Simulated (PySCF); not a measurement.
# Structure elucidation problem

An unknown has the formula C8H16N2. Its calculated NMR data are:

¹H NMR (400 MHz, computed): δ 2.31 (sept, 1H), 2.01 (s, 3H), 1.94 (s, 3H), 1.61 (s, 3H), 1.02 (d, 6H).

¹³C{¹H} NMR (computed): δ 145.5 (C), 135.7 (C), 30.7 (CH), 27.7 (CH3), 20.8 (CH3), 20.0 (CH3), 17.1 (CH3).

Theory: GFN2-xTB geometry, PBE0/pcSseg-1 with gauge-including orbitals, in PySCF 2.14 (fast rotation and ring inversion assumed for equivalent nuclei, gas phase, a single conformation, relativity neglected).

Referencing at the same level of theory: ¹H (σ = 31.72 ppm) and ¹³C (σ = 186.93 ppm) vs TMS.

**Question.** Which candidate is it?
A. CN1CCC(C(C)(C)C)=N1
B. CCNN=C1CCCCC1
C. C=CCN(N=C)C(C)(C)C
D. CC(C)=N/N=C(/C)C(C)C

**Answer.** D. 

1. The formula gives 2 degrees of unsaturation (no ring in the answer).
2. 7 carbon signals for 8 carbons: some carbons are equivalent by symmetry or fast rotation.
3. Carbon types of the structure: 2 × C, 1 × CH, 5 × CH3, which accounts for all hydrogens.
4. δC 145.5, 135.7: C=N carbon.
5. δC 30.7: sp3 CH; a saturated carbon with 3 carbon neighbours and no heteroatom attached.
6. δC 27.7, 20.8, 20.0, 17.1: methyl carbon; saturated and bonded to C and H only.
7. δH 2.31: hydrogen on an sp3 CH.
8. δH 2.01, 1.94, 1.61, 1.02: hydrogen on a methyl carbon.

The others: C=CCN(N=C)C(C)(C)C would give 6 carbon signals, not 7; CN1CCC(C(C)(C)C)=N1 would give 6 carbon signals, not 7; CCNN=C1CCCCC1 would give 8 carbon signals, not 7.

Shifts are as computed. Against solution values, carbons near 30 ppm lie about +3 ppm off and those near 130 ppm about +5 ppm. Of 1211 compounds with measured shifts, 218 miss one by over three times the rms of a fit or turn the order of signals round; such compounds aren't used in these exercises. Multiplicities follow the n + 1 count of equivalent neighbours, as no J values were calculated; m marks all less simple cases, F and P coupling included.

Cost: 4 timed runs behind this (PBE0/pcSseg-1 NMR shielding; inputs of 26 atoms) needed 63 s to 3.2 min of wall time each, on one thread of Arm Neoverse V1 (where recorded). Some hosts were shared with other jobs, which can slow a run.
